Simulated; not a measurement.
Reactions of CH6AlNSi, SMILES `[SiH3][N]1[CH2][AlH]1`.

Calculated with an electronic-structure code (gas phase, PBE0-D4/def2-TZVP geometries, no zero-point term in ΔE). CBS: MP2 limit from def2 TZ/QZ plus the TZ coupled-cluster correction, frozen cores. This one scheme is used for every species, atoms too. Functionals use def2-TZVPP. B3LYP here is the variant with VWN-RPA as its local correlation; programs differ in this. Open shells (•) are unrestricted, without spin–orbit coupling. Spin–orbit coupling would lower the free atoms: a little for Al, C, Si. def2 core potentials past Kr. Bonds to Cd, Mg are less sure, by a few kJ/mol each and by 10 to 20 or more in all where they break to atoms, as the def2 sets lack core-valence functions. One conformer a species, not always the lowest.

```tsv
reaction	HF/CBS(def2) (kJ/mol)	PBE-D4 (kJ/mol)	MP2/CBS(def2) (kJ/mol)	B3LYP-D4 (kJ/mol)	CCSD(T)/CBS(def2) (kJ/mol)
`[SiH3][N]1[CH2][AlH]1` + `[NH2][Cd][OH]` → `[NH2][Cd][O][SiH3]` + `[CH2]1[NH][AlH]1`	-55	-30	-35	-37	-38
`[SiH3][N]1[CH2][AlH]1` + `[OH][Mg][OH]` → `[OH][Mg][O][SiH3]` + `[CH2]1[NH][AlH]1`	-65	-45	-50	-50	-54
`[SiH3][N]1[CH2][AlH]1` + `C[S][AlH][F]` → `C[S][Al]([F])[SiH3]` + `[CH2]1[NH][AlH]1`	82	40	72	61	61
`[SiH3][N]1[CH2][AlH]1` + `CN[SiH2]Cl` → `CN([SiH3])[SiH2]Cl` + `[CH2]1[NH][AlH]1`	31	19	19	21	19
`[SiH3][N]1[CH2][AlH]1` + `NBO` → `OBN[SiH3]` + `[CH2]1[NH][AlH]1`	27	26	27	27	25
`[SiH3][N]1[CH2][AlH]1` + `C#CF` → `FC#C[SiH3]` + `[CH2]1[NH][AlH]1`	33	19	29	28	28
`[SiH3][N]1[CH2][AlH]1` → `[CH2]1[NH][AlH]1` + `[SiH2]`	300	301	330	303	306
`[SiH3][N]1[CH2][AlH]1` → Al• + C• + 6 H• + N• + Si•	2293	3228	3238	3208	3208
```

Largest T1 diagnostic: 0.018, for Al•.

Wall-clock times of runs on species here (3 to 13 atoms): PBE-D4/def2-TZVPP single point (15 runs), 0.3 to 4.2 s each; B3LYP-D4/def2-TZVPP single point (15 runs), 0.3 to 7.5 s each; PBE0-D4/def2-TZVP relaxation (15 runs), 1.3 to 79 s each; PBE0-D4/def2-TZVP vibrational analysis (14 runs), 0.9 s to 3.4 min each. They ran on 2 to 4 threads of various AMD EPYC, Arm Neoverse and Intel Xeon processors (where recorded). Some hosts were shared with other jobs. The program was a development build.
